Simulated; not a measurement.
input.yaml

```yaml
crystal:
  periodic: [false, false, false]
  atoms:
    - { symbol: Ga, position_ang: [0.0, 0.0, 0.0] }
    - { symbol: C, position_ang: [0.0, 0.0, 2.33] }
    - { symbol: H, position_ang: [-0.9996, -0.3092, 2.7005] }
    - { symbol: H, position_ang: [0.7676, -0.7111, 2.7005] }
    - { symbol: H, position_ang: [0.232, 1.0203, 2.7005] }
    - { symbol: H, position_ang: [1.3596, 0.0, -0.785] }
    - { symbol: H, position_ang: [-1.3596, 0.0, -0.785] }
    - { symbol: O, position_ang: [-0.2677, -1.9652, 0.659] }
    - { symbol: H, position_ang: [-0.6711, -2.5179, -0.0838] }
    - { symbol: H, position_ang: [-0.1754, -1.288, 1.8214] }
basis:
  gaussian: { orbitals: def2-mTZVP }
hamiltonian:
  xc: pbe
relax:
  f_tol: 0.15
  max_steps: 25
  restrain:
    - { distance: [0, 7], at: 2.99, k: 30.0 }
    - { distance: [9, 1], at: 2.31, k: 30.0 }
    - { distance: [0, 1], at: 1.98, k: 30.0 }
    - { distance: [9, 7], at: 1.01, k: 30.0 }
```

Command:

```bash
$ dft run input.yaml --threads 2 --pin off --max-ram 3072MiB --backend cpu --events-out ev --progress --plain --runs-dir out
```

Hardware: 2 threads of AMD EPYC (Zen 3) (shared host).

Q: Roughly how long does this run take, and how much memory?

A: 43 s, with a peak of 0.14 GiB, for 9 ionic steps.
